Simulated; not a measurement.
Ra4+, 84 electrons, occupied as [Xe] 4f14 5d8 6s2 6p4 7s2 (not the ground configuration). Calculated with a radial shooting solver on a logarithmic mesh with Libxc functionals: Dirac Kohn-Sham, PBE, spin-unpolarised, spherical densities, point nucleus; open shells fill j = l - 1/2 first.

X-ray form factor f0, the Fourier transform of the density (f0(0) = 84):

sin(theta)/lambda (1/angstrom)  f0 (electrons)
0.05                                    82.921
0.1                                     80.110
0.15                                    76.452
0.2                                     72.637
0.25                                    68.933
0.3                                     65.381
0.4                                     58.778
0.5                                     52.995
0.6                                     47.994
0.8                                     39.774
1                                       33.400
1.25                                    27.254
1.5                                     22.551
2                                       16.657

Run time: the run behind this took 0.29 s of wall time on one thread (processor not recorded).
